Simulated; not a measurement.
Ne, configuration [Ne].

Method: non-relativistic Kohn-Sham, r2SCAN, spin-polarised, spherical densities, point nucleus; meta-GGA in the generalised Kohn-Sham scheme; computed with a radial shooting solver on a logarithmic mesh with Libxc functionals.

Energy parts (eV):
part                     energy
total                 -3508.496
kinetic                3500.462
electron-nucleus      -8465.914
Hartree                1796.215
exchange-correlation   -339.259

Orbitals (lengths in bohr, moments of r in powers of bohr; r(max) is where P^2 peaks):
orbital	occ.	eigenvalue (eV)	r(max)
1s	2	-836.6597	0.1029
2s	2	-38.2574	0.6814
2p	6	-13.9817	0.6257

The highest occupied level is 2p at -13.982 eV. Summed over all electrons, <r^2> = 9.632 bohr^2, which gives a Langevin (diamagnetic) susceptibility term of -7.63 x 10^-6 cm^3/mol. The density falls to 0.001 e/bohr^3 at r = 2.94 bohr. Virial ratio -V/T = 2.00230.

Cost: the calculation behind this needed 0.09 s of wall time on one thread (processor not recorded).
